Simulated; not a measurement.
Results of a calculation; reference values are marked as such.
Ac XXIX, 61 electrons, occupied as [Kr] 4d10 4f14 5s1. Code: a radial shooting solver on a logarithmic mesh with Libxc functionals. Model: scalar-relativistic Kohn-Sham, PBEsol, spin-polarised, spherical densities, finite nucleus; open shells are filled with parallel spins first (spin-orbit coupling, left out, can overturn this in heavy ions); Fermi nuclear charge, rms radius 5.6697 fm.

Normalised radial functions P(r) = r R(r), r in bohr:

| r | 4d up | 4f up | 4f down |
|---|---|---|---|
| 0.001816 | 0.0002 | 0.0000 | 0.0000 |
| 0.002346 | 0.0005 | 0.0000 | 0.0000 |
| 0.003055 | 0.0010 | 0.0000 | 0.0000 |
| 0.003946 | 0.0019 | 0.0000 | 0.0000 |
| 0.005138 | 0.0038 | 0.0000 | 0.0000 |
| 0.006637 | 0.0074 | 0.0001 | 0.0001 |
| 0.008642 | 0.0146 | 0.0002 | 0.0002 |
| 0.01116 | 0.0279 | 0.0005 | 0.0005 |
| 0.01454 | 0.0536 | 0.0012 | 0.0012 |
| 0.01878 | 0.0985 | 0.0030 | 0.0030 |
| 0.02426 | 0.1753 | 0.0073 | 0.0073 |
| 0.03158 | 0.3037 | 0.0177 | 0.0177 |
| 0.0408 | 0.4879 | 0.0402 | 0.0402 |
| 0.05312 | 0.7335 | 0.0893 | 0.0894 |
| 0.06862 | 0.9778 | 0.1828 | 0.1831 |
| 0.08936 | 1.1185 | 0.3559 | 0.3564 |
| 0.1154 | 0.9807 | 0.6228 | 0.6236 |
| 0.1503 | 0.4185 | 0.9961 | 0.9975 |
| 0.1942 | -0.4753 | 1.3883 | 1.3901 |
| 0.2508 | -1.3792 | 1.6786 | 1.6805 |
| 0.3266 | -1.8483 | 1.7188 | 1.7203 |
| 0.4218 | -1.6479 | 1.4526 | 1.4529 |
| 0.5493 | -1.0150 | 0.9666 | 0.9643 |
| 0.7096 | -0.4278 | 0.4880 | 0.4845 |
| 0.9239 | -0.1064 | 0.1622 | 0.1606 |
| 1.193 | -0.0149 | 0.0335 | 0.0330 |
| 1.554 | -0.0009 | 0.0033 | 0.0032 |
| 2.007 | 0.0000 | 0.0001 | 0.0001 |

4d up: eigenvalue -1350.9 eV, 1 radial node at r = 0.171 bohr, <r> = 0.370 bohr, 90 % of the charge inside 0.545 bohr. 4f up: eigenvalue -1021.5 eV, 0 radial nodes, <r> = 0.362 bohr, 90 % of the charge inside 0.557 bohr. 4f down: eigenvalue -1020.7 eV, 0 radial nodes, <r> = 0.362 bohr, 90 % of the charge inside 0.556 bohr.

Time and hardware: the calculation behind this took 0.19 s of wall time on one thread (processor not recorded).
